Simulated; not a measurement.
Reactions of C2H9AlSSi, SMILES `[CH3][AlH][SiH](C)S`.

Calculated with an electronic-structure code (gas phase, PBE0-D4/def2-TZVP geometries, no zero-point term in ΔE). CCSD(T)/CBS is the MP2 limit (def2-TZVPP, def2-QZVPP) plus CCSD(T) − MP2 in def2-TZVPP, frozen cores. This one scheme is used for every species. DFT in def2-TZVPP. One conformer a species, not always the lowest.

```json
{"reaction": "`[CH3][AlH][SiH](C)S` + H–F → `C[SiH](F)S` + `[CH3][AlH2]`", "PBE-D4 (kJ/mol)": "-124", "PBE0-D4 (kJ/mol)": "-129"}
{"reaction": "`[CH3][AlH][SiH](C)S` + H₂ → `[CH3][AlH][SiH2]C` + H₂S", "PBE-D4 (kJ/mol)": "46", "PBE0-D4 (kJ/mol)": "43"}
{"reaction": "`[CH3][AlH][SiH](C)S` + HCl → `C[SiH](S)Cl` + `[CH3][AlH2]`", "PBE-D4 (kJ/mol)": "-91", "PBE0-D4 (kJ/mol)": "-96"}
{"reaction": "`[CH3][AlH][SiH](C)S` + NH₃ → `C[SiH](N)S` + `[CH3][AlH2]`", "PBE-D4 (kJ/mol)": "-37", "PBE0-D4 (kJ/mol)": "-44"}
{"reaction": "`[CH3][AlH][SiH](C)S` + `C=N` → `C=NC` + `[CH3][AlH][SiH2]S`", "PBE-D4 (kJ/mol)": "50", "PBE0-D4 (kJ/mol)": "52"}
{"reaction": "`[CH3][AlH][SiH](C)S` → `[CH3][AlH][SH]` + `C[SiH]`", "PBE-D4 (kJ/mol)": "181", "PBE0-D4 (kJ/mol)": "188"}
{"reaction": "`[CH3][AlH][SiH](C)S` + `N[SiH3]` → `C[SiH](S)N[SiH3]` + `[CH3][AlH2]`", "PBE-D4 (kJ/mol)": "-53", "PBE0-D4 (kJ/mol)": "-59"}
{"reaction": "`[CH3][AlH][SiH](C)S` → `C[SiH2][CH2][AlH][SH]`", "PBE-D4 (kJ/mol)": "-64", "PBE0-D4 (kJ/mol)": "-69"}
{"reaction": "`[CH3][AlH][SiH](C)S` + H₂ → `[CH3][AlH][SiH2]S` + CH₄", "PBE-D4 (kJ/mol)": "-25", "PBE0-D4 (kJ/mol)": "-28"}
{"reaction": "`[CH3][AlH][SiH](C)S` → `[CH3][AlH][CH3]` + `[SiH]S`", "PBE-D4 (kJ/mol)": "167", "PBE0-D4 (kJ/mol)": "179"}
```

Problem. Give the CCSD(T)/CBS values in the same order. (Estimate.)

Solution. The program gave: -142, 43, -104, -55, 55, 168, -72, -79, -27, 165 kJ/mol.

Largest T1 diagnostic: 0.016, for `[SiH]S`.

Wall-clock times of runs on species here (2 to 14 atoms): PBE-D4/def2-TZVPP single point (22 runs), 0.1 to 4 s each on 2 to 4 threads, plus one NVIDIA H100 GPU for one of the runs; PBE0-D4/def2-TZVP vibrational analysis (17 runs), 0.15 s to 2.6 min each on 2 to 4 threads. They ran on various AMD EPYC and Arm Neoverse processors (where recorded). Some hosts and some GPUs were shared, and the program was a development build.
